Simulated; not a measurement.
`C[O][Al]([OH])[F]` → `[CH2]` (triplet) + `[OH][Al]([OH])[F]`  (formal loss of a carbene)

Calculated with an electronic-structure code (gas phase, PBE0-D4/def2-TZVP geometries, no zero-point term in ΔE). CBS: MP2 limit from def2 TZ/QZ plus the TZ coupled-cluster correction, frozen cores. This one scheme is used for every species. Triplets are unrestricted, without spin–orbit coupling. Each species was taken in one conformer, which may not be the lowest.

`C[O][Al]([OH])[F]`:

Z-matrix (Å, degrees):
```
C
O 1 1.400
H 1 1.096 2 112.5
H 1 1.094 2 109.8 3 -120.7
H 1 1.094 2 109.8 3 120.7
Al 2 1.668 1 135.0 3 0.0
F 6 1.642 2 118.5 1 180.0
O 6 1.684 2 120.7 1 -0.0
H 8 0.955 6 123.6 2 -180.0
```

`[CH2]` (triplet):

```xyz
3

C    -0.095   -0.027   -0.258
H    -0.637   -0.636    0.448
H     0.732    0.663   -0.190
```

`[OH][Al]([OH])[F]`:

```xyz
6

O    -1.302   -0.304   -0.888
Al    0.112   -0.110   -0.003
O     0.299    1.286    0.913
F     1.289   -1.262   -0.032
H    -1.474   -1.072   -1.430
H     1.077    1.461    1.440
```

| species | CCSD(T)/CBS(def2) energy (Eh) |
| --- | --- |
| `C[O][Al]([OH])[F]` | -532.79990 |
| `[CH2]` (triplet) | -39.09499 |
| `[OH][Al]([OH])[F]` | -493.56273 |

(1) Work out ΔE.

Largest T1 diagnostic among the species: 0.012.

Answers

(1) ΔE = (-39.09499) + (-493.56273) − (-532.79990) = 0.14218 Eh = +373.3 kJ/mol.

Leaving LDA and LC-ωPBE aside and taking each functional with its dispersion term where it has one, the values, not all of them listed here, spread over 40.8 kJ/mol, from r2SCAN0-D4 to ωB97X-V. LDA lies +69.2 kJ/mol from PBE without D4. The D4 term adds +7.8 kJ/mol with B3LYP and +4.3 kJ/mol with PBE0; it sums over pairs of atoms, weighted by their polarisabilities, and B3LYP, whose exchange is more repulsive, gets the larger term. From PBE to PBE0 (25 % exact exchange), in def2-TZVPP and without D4, ΔE moves by −8.5 kJ/mol.

B3LYP here is the variant with VWN-RPA as its local correlation; programs differ in this.

Wall times of runs on species here (3 to 9 atoms): LC-wPBE/def2-TZVPP single point (2 runs), 0.55 to 4 s each on 2 threads; r2SCAN0-D4/def2-TZVPP single point (3 runs), 0.81 to 6 s each on 2 threads; CCSD(T)/def2-TZVPP single point (3 runs), 1 to 27 s each on 2 threads, plus one NVIDIA H100 GPU for one of the runs; PBE0-D4/def2-TZVP vibrational analysis (3 runs), 1.9 s to 4 min each on 2 threads. The processor was AMD EPYC 7R13 (where recorded). Some hosts and some GPUs were shared, and the program was a development build.
